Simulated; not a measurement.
Consider the ligand exchange at a Ge–C bond: `B[CH]([GeH3])C=N` + `C1=CN1` → `[GeH3][N]1C=C1` + `BCC=N`.

Computed with an electronic-structure code on PBE0-D4/def2-TZVP structures; ΔE is electronic, products minus reactants. CBS: MP2 limit from def2 TZ/QZ plus the TZ coupled-cluster correction, frozen cores. DFT in def2-TZVPP. B3LYP here is the variant with VWN-RPA as its local correlation; programs differ in this. For Ge outer-core shells are correlated without core-valence functions, which leaves a few kJ/mol of doubt a bond. Scalar relativity is left out up to krypton. Each species was taken in one conformer, which may not be the lowest.

`B[CH]([GeH3])C=N`:

Z-matrix (Å, degrees):
```
Ge
C 1 2.033
B 1 2.552 2 36.8
H 1 1.531 2 107.7 3 -113.9
H 1 1.540 2 110.6 3 5.8
H 1 1.531 2 106.9 3 125.0
C 2 1.484 1 108.1 3 121.3
H 2 1.092 1 104.5 3 -118.2
H 3 1.198 1 105.5 2 -115.8
H 3 1.196 1 106.9 2 115.8
N 7 1.265 2 127.7 1 116.6
H 7 1.095 2 115.1 1 -65.1
H 11 1.022 7 110.9 2 -1.5
```

`C1=CN1`:

```xyz
6

C    -0.582   -0.209    0.418
C     0.055    0.729   -0.152
N     0.845   -0.529    0.075
H    -1.393   -0.661    0.957
H     0.232    1.730   -0.498
H     0.842   -1.060   -0.800
```

`[GeH3][N]1C=C1`:

Cartesian coordinates in Å:
```
Ge -1.187 -0.148 -0.669
N 0.006 -0.459 0.752
C 1.472 -0.371 0.426
C 0.998 0.632 1.043
H -1.524 -1.509 -1.302
H -0.564 0.794 -1.728
H -2.460 0.483 -0.080
H 2.233 -0.992 -0.007
H 1.026 1.570 1.566
```

`BCC=N`:

```xyz
10

B     1.043   -1.115   -0.218
C    -0.328   -0.418    0.008
C    -0.349    1.062   -0.191
N    -0.725    1.946    0.629
H     1.271   -2.175    0.283
H     1.853   -0.627   -0.952
H    -0.841   -0.717    0.926
H    -0.899   -0.884   -0.823
H     0.036    1.409   -1.156
H    -1.061    1.518    1.495
```

(1) Is it downhill or uphill in electronic energy at CCSD(T)/CBS, and by how much? (Estimate.)

(2) What do these levels give: ωB97X-V, B2PLYP, PBE, r2SCAN, B3LYP, MP2/def2-TZVPP, CCSD/def2-TZVPP, CCSD(T)/def2-TZVPP, MP2/def2-QZVPP, SCS-MP2/def2-QZVPP, MP2/CBS(def2), CCSD/CBS(def2)? (An estimate is asked.)

Largest T1 diagnostic among the species: 0.013.

## Answers

(1) The program gave: Uphill: ΔE = +29.2 kJ/mol.

(2) Computed: ωB97X-V 23.0, B2PLYP 20.8, PBE 28.6, r2SCAN 27.5, B3LYP 17.1, MP2/def2-TZVPP 30.8, CCSD/def2-TZVPP 26.8, CCSD(T)/def2-TZVPP 29.6, MP2/def2-QZVPP 30.3, SCS-MP2/def2-QZVPP 23.6, MP2/CBS(def2) 30.5, CCSD/CBS(def2) 26.5 kJ/mol.

The D4 term adds +4.4 kJ/mol with B3LYP and +2.4 kJ/mol with PBE0; it sums over pairs of atoms, weighted by their polarisabilities, and B3LYP, whose exchange is more repulsive, gets the larger term. In def2-TZVPP, CCSD(T) changes the Hartree–Fock value by +24.8 kJ/mol (the triples alone add +2.7 kJ/mol) and MP2 changes it by +26.0 kJ/mol.

Wall times of runs on species here (6 to 13 atoms): PBE0-D4/def2-TZVPP single point (4 runs), 0.85 to 6.5 s each on 2 threads, plus one NVIDIA H100 GPU for one of the runs; wB97X-V/def2-TZVPP single point (4 runs), 2.7 to 11 s each on 2 threads, plus one NVIDIA H100 GPU for one of the runs; MP2/def2-QZVPP single point (4 runs), 4.4 to 35 s each on 2 threads, plus one NVIDIA H100 GPU for one of the runs; PBE0-D4/def2-TZVP relaxation (4 runs), 6 to 67 s each on 2 threads, plus one NVIDIA H100 GPU for one of the runs; CCSD(T)/def2-TZVPP single point (4 runs), 6.5 s to 1.9 min each on 2 threads, plus one NVIDIA H100 GPU for one of the runs; PBE0-D4/def2-TZVP vibrational analysis (3 runs), 23 s to 2.4 min each on 2 threads. They ran on various AMD EPYC and Arm Neoverse processors. The hosts and some GPUs were shared, and the program was a development build.
